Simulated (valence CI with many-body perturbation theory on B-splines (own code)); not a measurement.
The numbers below are computed, except where a source is named.
# From CI to CI+MBPT in Po⁺

Level of theory: relativistic CI+MBPT: five valence electrons over a frozen Dirac-Fock core [Xe] 4f14 5d10, radial functions for each j: 9 s, 9 p, 8 d, 6 f, 3 g, 1 h, with the one-electron correlation potential Σ1 (screened to all orders), the two-electron term Σ2, the three-electron term Σ3, Breit, model QED; selected single and double excitations, second order for the rest, scaled by the run's own slope (own B-spline code, finite nucleus).

Mean errors against measured p-block spectra of neutral and singly charged atoms are about 60 cm⁻¹ for light ones, 150 cm⁻¹ for heavy ones and 200 to 350 for 6p and 7p shells, the worst levels three or four times that. Among the levels kept, up to 1000 cm⁻¹ of a level comes from second order outside the variational space, and about a tenth of that is noise between levels of different J, which matters for small intervals.

Each rung adds one term. CI alone is the Dirac-Coulomb CI over the frozen core; QED comes last and gives the full result, which names the levels. Energies are above (6s^2 6p1/2^2 6p3/2) J=3/2 on the same rung, in cm⁻¹.

Levels are named by their leading jj configuration (3d3/2^4 stands for four electrons in 3d with j = 3/2), which in mixed levels can hold well under half, so a name can repeat and another be missing. Letters in brackets count levels of one name in rising energy.

```tsv
Level	CI alone
(6s^2 6p1/2 6p3/2^2) J=3/2	15307
(6s^2 6p1/2 6p3/2^2) J=5/2	20338
(6s^2 6p1/2 6p3/2^2) J=1/2	28187
(6s^2 6p3/2^3) J=3/2	43436
(6s^2 6p1/2^2 7s) J=1/2	59960
(6s^2 6p1/2^2 6d3/2) J=3/2	68523
(6s^2 6p1/2^2 6d5/2) J=5/2	71127
(6s^2 6p1/2^2 7p1/2) J=1/2	75482
(6s^2 6p1/2 6p3/2 7s) J=3/2 [a]	76136
(6s^2 6p1/2 6p3/2 7s) J=1/2	77567
(6s^2 6p1/2^2 7p3/2) J=3/2	79913
(6s^2 6p1/2 6p3/2 7s) J=5/2	80500
(6s^2 6p1/2 6p3/2 7s) J=3/2 [b]	81302
(6s 6p1/2^2 6p3/2^2) J=5/2	80959
(6s^2 6p1/2 6p3/2 6d3/2) J=3/2 [a]	83892
(6s^2 6p1/2 6p3/2 6d3/2) J=5/2 [a]	85728
```

**Question.** What do these energies become with core correlation, Breit and QED?

**Answer.** (6s^2 6p1/2 6p3/2^2) J=3/2 16995 (+1688); (6s^2 6p1/2 6p3/2^2) J=5/2 22059 (+1721); (6s^2 6p1/2 6p3/2^2) J=1/2 29790 (+1602); (6s^2 6p3/2^3) J=3/2 47182 (+3746); (6s^2 6p1/2^2 7s) J=1/2 62152 (+2192); (6s^2 6p1/2^2 6d3/2) J=3/2 72389 (+3865); (6s^2 6p1/2^2 6d5/2) J=5/2 75163 (+4035); (6s^2 6p1/2^2 7p1/2) J=1/2 77917 (+2435); (6s^2 6p1/2 6p3/2 7s) J=3/2 [a] 80435 (+4299); (6s^2 6p1/2 6p3/2 7s) J=1/2 81838 (+4271); (6s^2 6p1/2^2 7p3/2) J=3/2 82417 (+2504); (6s^2 6p1/2 6p3/2 7s) J=5/2 84756 (+4256); (6s^2 6p1/2 6p3/2 7s) J=3/2 [b] 85747 (+4445); (6s 6p1/2^2 6p3/2^2) J=5/2 87773 (+6814); (6s^2 6p1/2 6p3/2 6d3/2) J=3/2 [a] 89839 (+5947); (6s^2 6p1/2 6p3/2 6d3/2) J=5/2 [a] 91583 (+5854).

**Question.** How does the ionisation energy move along the ladder, and which term matters most?

**Answer.** CI alone 15.751, + Σ1 16.439, + Σ2 16.097, + Σ3 16.109, + Breit 16.112, + QED 16.116 eV. The largest step is Σ1, 0.688 eV. NIST lists 19.3 ± 1.7 eV (semi-empirical).

The calculation behind this took 11 min (wall time) on one thread of Intel Xeon at 2.3 GHz. The host was shared with other jobs, which can slow a run.
